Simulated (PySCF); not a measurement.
Input for PySCF:
```python
from pyscf import gto, scf, dft, tdscf

mol = gto.Mole()
mol.atom = '''
    C    -0.00000000   -0.00000000   -0.17147693
    H     0.00000000    0.00000000    1.02886157
'''
mol.basis = '6-31g*'
mol.charge = 1
mol.verbose = 4
mol.build()

mf = dft.RKS(mol)
mf.xc = 'pbe0'
mf.kernel()
td = mf.TDDFT()
td.nstates = 5
td.kernel()
td.analyze()
```

Task: What does this run give for the total energy, excitation energies found, number of basis functions, nuclear repulsion energy, HOMO energy, lowest excitation energy found?

Result: 
| Item | Value |
|---|---|
| total energy | -38.0204 Eh |
| excitation energies found | 2.70, 2.70, 13.32, 13.51, 13.51 eV |
| number of basis functions | 16 |
| nuclear repulsion energy | 2.6451 Eh |
| HOMO energy | -19.69 eV |
| lowest excitation energy found | 2.70 eV |
